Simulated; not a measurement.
Cl IV, 14 electrons, occupied as [Ne] 3s2 3p1.5 4p0.5 (fractional occupations, a model configuration). All-electron calculation, non-relativistic Kohn-Sham, r2SCAN, spin-polarised, spherical densities, point nucleus; open shells are filled with parallel spins first; meta-GGA in the generalised Kohn-Sham scheme. Program: a radial shooting solver on a logarithmic mesh with Libxc functionals.

Unscreened Slater integrals over Kohn-Sham orbitals (eV). They are taken over the spin-up orbitals. Empty in this configuration: 3d.

integral,value
"F0(4p,4p)",6.6206
"F2(4p,4p)",3.5947
"F0(4p,3p)",8.3392
"F2(4p,3p)",2.2143
"G0(4p,3p)",0.56251
"G2(4p,3p)",0.69691
"F0(4p,3s)",8.4178
"G1(4p,3s)",0.72697
"F0(4p,2p)",9.3128
"F2(4p,2p)",0.78965
"G0(4p,2p)",0.30030
"G2(4p,2p)",0.31706
"F0(4p,3d)",8.1433
"F2(4p,3d)",2.5183
"G1(4p,3d)",0.97190
"G3(4p,3d)",0.90471
"F0(3p,3p)",16.495
"F2(3p,3p)",8.4760
"F0(3p,3s)",17.068
"G1(3p,3s)",11.496
"F0(3p,2p)",22.202
"F2(3p,2p)",4.1848
"G0(3p,2p)",1.7079
"G2(3p,2p)",1.7238
"F0(3p,3d)",15.183
"F2(3p,3d)",7.5482
"G1(3p,3d)",9.4304
"G3(3p,3d)",5.7940
"F0(3s,3s)",17.713
"F0(3s,2p)",23.348
"G1(3s,2p)",1.8699
"F0(3s,3d)",15.656
"G2(3s,3d)",7.2645
"F0(2p,2p)",61.536
"F2(2p,2p)",28.615
"F0(2p,3d)",18.971
"F2(2p,3d)",3.0413
"G1(2p,3d)",1.9388
"G3(2p,3d)",1.0897
"F0(3d,3d)",14.162
"F2(3d,3d)",7.0026
"F4(3d,3d)",4.4596

Derived for the open shells (J is the average intra-shell exchange parameter used in DFT+U). 3p: J = F2/5 = 1.695 eV. 4p: J = F2/5 = 0.7189 eV.

The run behind this took 0.14 s of wall time on one thread (processor not recorded).
